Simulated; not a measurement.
Results of a calculation; reference values are marked as such.
Kr V, configuration [Ar] 3d10 4s2 4p2 (the NIST ground configuration). Level of theory: scalar-relativistic Kohn-Sham, LDA (Slater exchange, VWN5 correlation), spin-polarised, spherical densities, point nucleus; open shells are filled with parallel spins first (a radial shooting solver on a logarithmic mesh with Libxc functionals).

Normalised radial functions P(r) = r R(r), r in bohr:

| r | 3d down |
|---|---|
| 0.001585 | 0.0000 |
| 0.001816 | 0.0000 |
| 0.002064 | 0.0000 |
| 0.002346 | 0.0000 |
| 0.002688 | 0.0000 |
| 0.003055 | 0.0000 |
| 0.003472 | 0.0000 |
| 0.003977 | 0.0001 |
| 0.004521 | 0.0001 |
| 0.005138 | 0.0001 |
| 0.005839 | 0.0002 |
| 0.00669 | 0.0002 |
| 0.007604 | 0.0004 |
| 0.008642 | 0.0005 |
| 0.009901 | 0.0008 |
| 0.01125 | 0.0011 |
| 0.01279 | 0.0015 |
| 0.01465 | 0.0023 |
| 0.01665 | 0.0032 |
| 0.01893 | 0.0046 |
| 0.02169 | 0.0067 |
| 0.02465 | 0.0094 |
| 0.02801 | 0.0133 |
| 0.03209 | 0.0190 |
| 0.03648 | 0.0264 |
| 0.04146 | 0.0366 |
| 0.0475 | 0.0514 |
| 0.05398 | 0.0702 |
| 0.06135 | 0.0949 |
| 0.07029 | 0.1296 |
| 0.07989 | 0.1718 |
| 0.0908 | 0.2251 |
| 0.1032 | 0.2911 |
| 0.1182 | 0.3766 |
| 0.1344 | 0.4721 |
| 0.1527 | 0.5817 |
| 0.175 | 0.7111 |
| 0.1989 | 0.8409 |
| 0.226 | 0.9722 |
| 0.259 | 1.1041 |
| 0.2943 | 1.2111 |
| 0.3345 | 1.2915 |
| 0.3832 | 1.3378 |
| 0.4356 | 1.3383 |
| 0.495 | 1.2950 |
| 0.5672 | 1.2037 |
| 0.6446 | 1.0819 |
| 0.7326 | 0.9350 |
| 0.8394 | 0.7643 |
| 0.954 | 0.6026 |
| 1.084 | 0.4513 |
| 1.242 | 0.3117 |
| 1.412 | 0.2060 |
| 1.605 | 0.1266 |
| 1.824 | 0.0717 |
| 2.089 | 0.0353 |
| 2.375 | 0.0163 |
| 2.699 | 0.0066 |
| 3.092 | 0.0022 |
| 3.514 | 0.0007 |
| 3.994 | 0.0002 |
| 4.576 | 0.0000 |
| 5.201 | 0.0000 |

3d down: eigenvalue -137.90 eV, 0 radial nodes, <r> = 0.551 bohr, 90 % of the charge inside 0.901 bohr.

Run time: the run behind this took 0.14 s (wall time) on one thread (processor not recorded).
